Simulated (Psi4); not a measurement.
Computed with SAPT0/jun-cc-pVDZ, frozen core run with Psi4 1.11.

Psi4 input:

```
molecule {
0 1
F 0.82046503 0.00000000 0.00000000
Cl -0.82046503 -0.00000000 -0.00000000
--
0 1
B -1.78915938 -1.82040906 -1.00626176
H -1.79232982 -1.28912451 -2.07029636
H -0.88475213 -2.52847663 -0.69783985
H -2.69041855 -1.64365981 -0.25066210
units angstrom
symmetry c1
no_reorient
no_com
}
set basis jun-cc-pvdz
set scf_type df
set freeze_core true
energy('sapt0')
```

Part of the output:

```
    SAPT Results
  --------------------------------------------------------------------------------------------------------
    Electrostatics                -21.36232281 [mEh]     -13.40505994 [kcal/mol]     -56.08677080 [kJ/mol]
      Elst10,r                    -21.36232281 [mEh]     -13.40505994 [kcal/mol]     -56.08677080 [kJ/mol]

    Exchange                       57.04998554 [mEh]      35.79940641 [kcal/mol]     149.78471641 [kJ/mol]
      Exch10                       57.04998554 [mEh]      35.79940641 [kcal/mol]     149.78471641 [kJ/mol]
      Exch10(S^2)                  55.43831911 [mEh]      34.78807045 [kcal/mol]     145.55328677 [kJ/mol]

    Induction                     -20.85793830 [mEh]     -13.08855389 [kcal/mol]     -54.76250947 [kJ/mol]
      Ind20,r                     -38.15304817 [mEh]     -23.94139918 [kcal/mol]    -100.17081416 [kJ/mol]
      Exch-Ind20,r                 27.75198907 [mEh]      17.41463606 [kcal/mol]      72.86283727 [kJ/mol]
      delta HF,r (2)              -10.45687921 [mEh]      -6.56179077 [kcal/mol]     -27.45453258 [kJ/mol]

    Dispersion                     -9.84686137 [mEh]      -6.17899880 [kcal/mol]     -25.85293097 [kJ/mol]
      Disp20                      -11.76134115 [mEh]      -7.38035300 [kcal/mol]     -30.87939695 [kJ/mol]
      Exch-Disp20                   1.91447978 [mEh]       1.20135420 [kcal/mol]       5.02646597 [kJ/mol]
      Disp20 (SS)                  -5.88067058 [mEh]      -3.69017650 [kcal/mol]     -15.43969847 [kJ/mol]
      Disp20 (OS)                  -5.88067058 [mEh]      -3.69017650 [kcal/mol]     -15.43969847 [kJ/mol]
      Exch-Disp20 (SS)              0.91466818 [mEh]       0.57396295 [kcal/mol]       2.40146098 [kJ/mol]
      Exch-Disp20 (OS)              0.99981160 [mEh]       0.62739125 [kcal/mol]       2.62500500 [kJ/mol]

  Total HF                         14.82972443 [mEh]       9.30579257 [kcal/mol]      38.93543613 [kJ/mol]
  Total SAPT0                       4.98286306 [mEh]       3.12679378 [kcal/mol]      13.08250516 [kJ/mol]
```
